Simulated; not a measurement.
All-electron atom: As II in [Ar] 3d10 4s2 4p1.75 4d0.25 (fractional occupations, a model configuration). All-electron calculation, scalar-relativistic Kohn-Sham, LDA (Slater exchange, Perdew-Wang correlation), spin-unpolarised, spherical densities, point nucleus. Program: a radial shooting solver on a logarithmic mesh with Libxc functionals.

Unscreened Slater integrals over Kohn-Sham orbitals (eV).

integral     value
F0(4d,4d)   5.3345
F2(4d,4d)   2.6513
F4(4d,4d)   1.6975
F0(4d,4p)   6.7203
F2(4d,4p)   2.5551
G1(4d,4p)   2.6559
G3(4d,4p)   1.5768
F0(4d,4s)   6.9157
G2(4d,4s)   1.3741
F0(4d,3d)   7.3025
F2(4d,3d)  0.63101
F4(4d,3d)  0.22084
G0(4d,3d)  0.20908
G2(4d,3d)  0.20060
G4(4d,3d)  0.14277
F0(4p,4p)   10.796
F2(4p,4p)   5.6194
F0(4p,4s)   11.809
G1(4p,4s)   7.7080
F0(4p,3d)   14.114
F2(4p,3d)   2.8049
G1(4p,3d)   1.0062
G3(4p,3d)  0.88923
F0(4s,4s)   13.214
F0(4s,3d)   16.862
G2(4s,3d)   1.5731
F0(3d,3d)   37.097
F2(3d,3d)   17.429
F4(3d,3d)   10.896

Derived for the open shells (J is the average intra-shell exchange parameter used in DFT+U). 4p: J = F2/5 = 1.124 eV. 4d: Racah B = F2/49 - 5 F4/441 = 0.03486 eV, C = 35 F4/441 = 0.1347 eV, C/B = 3.86, F4/F2 = 0.640, J = (F2 + F4)/14 = 0.3106 eV.

Cost: the run behind this needed 0.11 s of wall time on one thread (processor not recorded).
